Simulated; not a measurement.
A set of 12 reactions (redistribution), with CCSD(T)/CBS values in kJ/mol:

```tsv
reaction	ΔE
`NC[SiH2]P` + `CO[SiH2]N` → `N[SiH2]P` + `CO[SiH2]CN`	20.7
`C[CH2][Al]([SiH3])[Cl]` + `[Cl][Al]([Cl])[Cl]` → `C[CH2][Al]([Cl])[Cl]` + `[SiH3][Al]([Cl])[Cl]`	-18.5
`CO[Si](C)(O)Cl` + `F[SiH2][SiH2]Cl` → `C[Si](O)(F)Cl` + `CO[SiH2][SiH2]Cl`	-3.0
`[OH][Al]([F])[CH2][SiH3]` + `C[SiH2][GeH2][SH]` → `[CH3][Al]([F])[CH2][SiH3]` + `O[SiH2][GeH2][SH]`	63.2
`[AlH2][NH][SiH2]Cl` + `C[SiH](S)CS` → `C[SiH](S)[SiH2]Cl` + `[AlH2][NH]CS`	143.7
`C[BH][GeH3]` + `C/C=N\C[TeH]` → `C[BH][GeH2][CH3]` + `C=NC[TeH]`	-14.3
`[SeH][SiH]1BO1` + `[BH2][AlH2]` → `B[SiH]1BO1` + `[AlH2][SeH]`	-87.0
`[F][GeH2][F]` + `[NH2][Sn][Br]` → `[F][GeH2][Br]` + `[NH2][Sn][F]`	30.2
`[F][AlH][SH]` + `[SiH3][SiH]1CBC1` → `[F][Al]([SiH3])[SH]` + `B1C[SiH2]C1`	-5.4
`F[Si@H](Cl)[Si@@H](F)Cl` + `[SiH3][SiH2][NH][GeH3]` → `F[SiH](Cl)[SiH2][SiH3]` + `F[SiH](Cl)[NH][GeH3]`	-59.8
`F[BH][SnH2][SiH3]` + `FC(F)(F)O[SiH3]` → `FBOC(F)(F)F` + `[SiH3][SnH2][SiH3]`	-92.6
`[F][In]([F])[Cl]` + `[NH2][Sn][N]([SiH3])[SiH3]` → `[F][In]([Cl])[N]([SiH3])[SiH3]` + `[NH2][Sn][F]`	-41.0
```

Isolated molecules relaxed with PBE0-D4/def2-TZVP; ΔE leaves out vibrations. CCSD(T)/CBS adds triple-zeta CCSD(T) − MP2 to the extrapolated MP2 energy (def2 sets, frozen cores). This one scheme is used for every species. DFT in def2-TZVPP. B3LYP here is the variant with VWN-RPA as its local correlation; programs differ in this. Elements past krypton have def2 core potentials. For Br, Ge, In, Se, Sn, Te outer-core shells are correlated without core-valence functions, which leaves a few kJ/mol of doubt a bond. Scalar relativity is left out up to krypton. One conformer a species, not always the lowest.

Problem. Give the mean, mean absolute and largest difference (level minus CCSD(T)/CBS, kJ/mol) for: B3LYP-D4, B2PLYP, PBE, r2SCAN, PBE0, B3LYP, HF/def2-TZVPP, MP2/def2-TZVPP, SCS-MP2/def2-TZVPP, CCSD/def2-TZVPP, CCSD(T)/def2-TZVPP, HF/def2-QZVPP, MP2/def2-QZVPP, CCSD/CBS(def2). (An estimate is asked.)

Solution. The calculation gave: 
```
             level  mean  mean absolute  largest
          B3LYP-D4  -0.6            3.0    -12.2
            B2PLYP  -0.9            1.6     -3.3
               PBE  -4.8            5.9    -28.9
            r2SCAN  -2.3            2.9    -10.7
              PBE0  -3.2            3.8    -18.3
             B3LYP  -2.6            3.5    -11.6
     HF/def2-TZVPP   1.1            4.7     11.6
    MP2/def2-TZVPP   1.9            2.5      8.9
SCS-MP2/def2-TZVPP   2.0            2.4      6.3
   CCSD/def2-TZVPP   0.4            1.2      3.2
CCSD(T)/def2-TZVPP   0.2            1.1      4.1
     HF/def2-QZVPP   1.4            5.0     10.8
    MP2/def2-QZVPP   1.9            2.1     10.2
    CCSD/CBS(def2)   0.1            1.1      2.8
```

The largest T1 diagnostic in the set is 0.021, for `B[SiH]1BO1` (customary mark 0.02).

CCSD(T)/CBS is a level of theory with its own doubt, and the functionals carry their triple-zeta basis error, so these figures describe this set and don't rank the functionals.

Wall-clock times of runs on species here (4 to 14 atoms): PBE0-D4/def2-TZVPP single point (47 runs), 0.55 to 21 s each on 2 to 4 threads, plus one NVIDIA H100 GPU for 3 of the runs; B3LYP-D4/def2-TZVPP single point (47 runs), 0.8 to 28 s each on 2 to 4 threads, plus one NVIDIA H100 GPU for 3 of the runs; MP2/def2-QZVPP single point (41 runs), 3.8 s to 1.7 min each on 2 to 4 threads, plus one NVIDIA H100 GPU for 3 of the runs; PBE0-D4/def2-TZVP relaxation (47 runs), 2.1 s to 5.7 min each on 2 to 4 threads, plus one NVIDIA H100 GPU for 4 of the runs; CCSD(T)/def2-TZVPP single point (47 runs), 2.7 s to 17 min each on 2 to 4 threads, plus one NVIDIA H100 GPU for 6 of the runs; PBE0-D4/def2-TZVP vibrational analysis (27 runs), 11 s to 3.5 min each on 2 to 4 threads, plus one NVIDIA H100 GPU for one of the runs. They ran on various AMD EPYC, Arm Neoverse and Intel Xeon processors (where recorded). Some hosts and some GPUs were shared, so the times are rough. The program was a development build.
